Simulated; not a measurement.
Species: the bismuth ion Bi2+. Configuration: [Hg] 6p1. Method: scalar-relativistic Kohn-Sham, HCTH/407, spin-polarised, spherical densities, finite nucleus; open shells are filled with parallel spins first (spin-orbit coupling, left out, can overturn this in heavy ions); Fermi nuclear charge, rms radius 5.5211 fm; computed with a radial shooting solver on a logarithmic mesh with Libxc functionals.

X-ray form factor f0, the Fourier transform of the density (f0(0) = 81):

| sin(theta)/lambda (1/angstrom) | f0 (electrons) |
|---|---|
| 0.05 | 80.116 |
| 0.1 | 77.695 |
| 0.15 | 74.271 |
| 0.2 | 70.386 |
| 0.25 | 66.422 |
| 0.3 | 62.584 |
| 0.4 | 55.604 |
| 0.5 | 49.670 |
| 0.6 | 44.696 |
| 0.8 | 36.874 |
| 1 | 30.800 |
| 1.25 | 24.798 |
| 1.5 | 20.402 |
| 2 | 15.440 |

The run behind this took 0.48 s on one thread (processor not recorded).
